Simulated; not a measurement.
The numbers below are computed, except where a source is named.
All-electron atom: the mendelevium ion Md0.75+ in [Hg] 5f(up 6.5, down 6.5) 7s2 6p(up 3, down 2.25) (fractional occupations, a model configuration).

Code: a radial shooting solver on a logarithmic mesh with Libxc functionals. Model: scalar-relativistic Kohn-Sham, PBE, spin-polarised, spherical densities, point nucleus.

Energy parts (hartree):
| part | energy |
|---|---|
| total | -35653.2077 |
| kinetic | 44093.0636 |
| electron-nucleus | -92241.8513 |
| Hartree | 13056.7987 |
| exchange-correlation | -561.2185 |

Orbitals (lengths in bohr, moments of r in powers of bohr; r(max) is where P^2 peaks; r(90%) holds 90 % of the orbital's charge):
\begin{tabular}{lrrrrrr}
orbital & occ. & eigenvalue (hartree) & <1/r> & r(90%) & <r^4> & r(max) \\ \hline
1s up & 1 & -5391.175 & 148.2 & 0.0221 & 1.158e-07 & 0.006740 \\
1s down & 1 & -5391.174 & 148.2 & 0.0221 & 1.158e-07 & 0.006740 \\
2s up & 1 & -1046.206 & 34.91 & 0.0776 & 0.00001511 & 0.04142 \\
2s down & 1 & -1046.206 & 34.91 & 0.0776 & 0.00001511 & 0.04142 \\
2p up & 3 & -834.3139 & 27.27 & 0.0779 & 0.00001547 & 0.03660 \\
2p down & 3 & -834.3129 & 27.27 & 0.0779 & 0.00001547 & 0.03660 \\
3s up & 1 & -271.8802 & 12.70 & 0.188 & 0.0005323 & 0.1182 \\
3s down & 1 & -271.8796 & 12.70 & 0.188 & 0.0005323 & 0.1182 \\
3p up & 3 & -214.3777 & 10.60 & 0.202 & 0.0006938 & 0.1237 \\
3p down & 3 & -214.3770 & 10.60 & 0.202 & 0.0006938 & 0.1237 \\
3d up & 5 & -172.1249 & 9.712 & 0.190 & 0.0005441 & 0.1016 \\
3d down & 5 & -172.1242 & 9.712 & 0.190 & 0.0005441 & 0.1016 \\
4s up & 1 & -73.03304 & 5.563 & 0.392 & 0.01028 & 0.2622 \\
4s down & 1 & -73.03190 & 5.563 & 0.392 & 0.01028 & 0.2622 \\
4p up & 3 & -54.36034 & 4.740 & 0.433 & 0.01517 & 0.2855 \\
4p down & 3 & -54.35913 & 4.740 & 0.433 & 0.01517 & 0.2855 \\
4d up & 5 & -38.25748 & 4.272 & 0.457 & 0.01860 & 0.2879 \\
4d down & 5 & -38.25617 & 4.272 & 0.457 & 0.01860 & 0.2879 \\
4f up & 7 & -22.07643 & 3.933 & 0.459 & 0.01866 & 0.2458 \\
4f down & 7 & -22.07521 & 3.933 & 0.459 & 0.01866 & 0.2458 \\
5s up & 1 & -17.03772 & 2.579 & 0.782 & 0.1656 & 0.5324 \\
5s down & 1 & -17.03531 & 2.578 & 0.782 & 0.1656 & 0.5324 \\
5p up & 3 & -11.04420 & 2.176 & 0.897 & 0.2860 & 0.5983 \\
5p down & 3 & -11.04220 & 2.176 & 0.897 & 0.2858 & 0.5983 \\
5d up & 5 & -5.50974 & 1.828 & 1.06 & 0.5500 & 0.6662 \\
5d down & 5 & -5.50675 & 1.829 & 1.06 & 0.5484 & 0.6662 \\
6s up & 1 & -2.59479 & 1.087 & 1.74 & 4.040 & 1.116 \\
6s down & 1 & -2.57788 & 1.089 & 1.74 & 4.030 & 1.114 \\
6p up & 3 & -1.22908 & 0.8258 & 2.27 & 11.62 & 1.368 \\
6p down & 2.25 & -1.20933 & 0.8252 & 2.28 & 11.76 & 1.367 \\
5f up & 6.5 & -0.50764 & 1.254 & 1.72 & 4.534 & 0.8045 \\
5f down & 6.5 & -0.49771 & 1.257 & 1.71 & 4.517 & 0.8035 \\
7s up & 1 & -0.34247 & 0.3715 & 4.89 & 244.7 & 2.912 \\
7s down & 1 & -0.33855 & 0.3684 & 4.92 & 251.4 & 2.931 \\
\end{tabular}

The highest occupied level is 7s down at -9.212 eV. Summed over all electrons, <r^2> = 74.89 bohr^2, which gives a Langevin (diamagnetic) susceptibility term of -59.3 x 10^-6 cm^3/mol. The density falls to 0.001 e/bohr^3 at r = 4.71 bohr. Spin moment in Bohr magnetons: 0.75.

The calculation behind this took 0.53 s of wall time on one thread (processor not recorded).
